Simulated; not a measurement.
Values are calculated unless marked as measured or tabulated.
Cf2+, 96 electrons, occupied as [Rn] 5f10. Code: a radial shooting solver on a logarithmic mesh with Libxc functionals. Model: non-relativistic Kohn-Sham, PBE, spin-polarised, spherical densities, point nucleus; open shells are filled with parallel spins first (spin-orbit coupling, left out, can overturn this in heavy ions); relativity is left out, which matters for an element this heavy.

Normalised radial functions P(r) = r R(r), r in bohr:

r,5d down,6p up
0.0007943,0.0000,0.0006
0.0009247,0.0000,0.0008
0.001068,0.0000,0.0010
0.001243,0.0000,0.0013
0.001436,0.0000,0.0018
0.001671,0.0001,0.0024
0.00193,0.0001,0.0031
0.002247,0.0002,0.0042
0.002595,0.0002,0.0055
0.003021,0.0004,0.0073
0.003489,0.0006,0.0095
0.004062,0.0009,0.0125
0.004691,0.0013,0.0161
0.005461,0.0021,0.0211
0.006307,0.0031,0.0269
0.007342,0.0047,0.0346
0.00848,0.0070,0.0435
0.009872,0.0106,0.0549
0.0114,0.0155,0.0677
0.01317,0.0226,0.0822
0.01533,0.0332,0.0993
0.0177,0.0474,0.1164
0.02061,0.0681,0.1342
0.0238,0.0946,0.1489
0.02771,0.1315,0.1596
0.032,0.1763,0.1619
0.03725,0.2345,0.1523
0.04302,0.2992,0.1284
0.05008,0.3738,0.0851
0.05784,0.4441,0.0272
0.06733,0.5060,-0.0473
0.07776,0.5380,-0.1215
0.09053,0.5247,-0.1882
0.1046,0.4501,-0.2228
0.1217,0.2943,-0.2114
0.1406,0.0765,-0.1458
0.1636,-0.2029,-0.0244
0.189,-0.4692,0.1165
0.22,-0.6850,0.2490
0.2541,-0.7624,0.3129
0.2934,-0.6701,0.2820
0.3416,-0.3797,0.1393
0.3945,0.0377,-0.0689
0.4593,0.5369,-0.2955
0.5304,0.9599,-0.4385
0.6175,1.2539,-0.4475
0.7131,1.3386,-0.3018
0.8302,1.2348,-0.0199
0.9588,1.0120,0.2991
1.116,0.7279,0.6060
1.289,0.4772,0.8074
1.501,0.2714,0.8940
1.733,0.1410,0.8602
2.018,0.0615,0.7331
2.33,0.0242,0.5673
2.713,0.0076,0.3880
3.133,0.0021,0.2435
3.647,0.0004,0.1317
4.212,0.0001,0.0642
4.903,0.0000,0.0255
5.663,0.0000,0.0089

5d down: eigenvalue -142.12 eV, 2 radial nodes at r = 0.147, 0.390 bohr, <r> = 0.776 bohr, 90 % of the charge inside 1.12 bohr. 6p up: eigenvalue -35.497 eV, 4 radial nodes at r = 0.0613, 0.168, 0.377, 0.838 bohr, <r> = 1.75 bohr, 90 % of the charge inside 2.53 bohr.

The run behind this needed 0.29 s of wall time on one thread (processor not recorded).
